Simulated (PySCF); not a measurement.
## Distorted geometries of Lu(NC)3

Lu(NC)3 (singlet in the valence; each metal's 4f electrons, 14 of them, lie in its core potential, out of spins and levels). PySCF 2.14.0, RKS PBE0, Lu lcecp-1-SVP with ECP60, N def2-SVP, C def2-SVP; non-relativistic Hamiltonian with scalar-relativistic core potentials where named; density fitting; no spin-orbit coupling. Relaxed geometry:

```xyz
7

Lu    0.0000    0.0000    0.0000
N     2.1431    0.0000    0.0000
C     3.3298    0.0000    0.0000
N    -1.0715    1.8560    0.0000
C    -1.6649    2.8837    0.0000
N    -1.0716   -1.8559    0.0000
C    -1.6649   -2.8837    0.0000
```

Q: Order these distorted geometries by energy above the relaxed one, lowest first.
A.
```xyz
7

Lu    0.0719    0.0012    0.0781
N     2.0469    0.1412   -0.1281
C     3.1209    0.0237    0.1359
N    -1.1709    1.9791    0.0201
C    -1.5194    2.6225   -0.1261
N    -1.0146   -1.9336   -0.0153
C    -1.5348   -2.8342    0.0354
```
B.
```xyz
7

Lu    0.0076    0.0867   -0.0411
N     2.1204    0.0130    0.0476
C     3.3288   -0.0782   -0.0285
N    -1.0589    1.9207    0.0166
C    -1.8043    2.8243   -0.0002
N    -1.0114   -1.8534   -0.0226
C    -1.5822   -2.9131    0.0281
```
C.
```xyz
7

Lu   -0.0962   -0.0008   -0.1172
N     2.0970    0.0256    0.1647
C     3.4479   -0.0504    0.0150
N    -1.1194    1.8640    0.0219
C    -1.5764    2.7483   -0.1186
N    -1.0416   -1.8112   -0.0957
C    -1.7112   -2.7755    0.1300
```

A: B (0.11 eV), C (3.98 eV), A (33.04 eV).

Q: Which forces (eV/Å) act in the one that lies 33.04 eV up?

A: 
```
Lu    -4.44    0.35    0.20
N     -7.33    1.15   -2.68
C     10.33   -1.06    2.43
N    105.91 -194.99   43.91
C   -105.04  193.78  -43.91
N     13.18   22.57   -1.14
C    -12.60  -21.82    1.20
```
Forces carry noise of the integration grid, about 0.01 to 0.03 eV/Å.

An lcecp potential fixes the number of 4f electrons, so in runs with it no electron can move into or out of that shell.

Cost: 4 timed runs behind this (inputs of 7 atoms) needed 4.6 to 24 s of wall time each, on 2 threads of Arm Neoverse V2. The hosts were shared, so the times are rough.
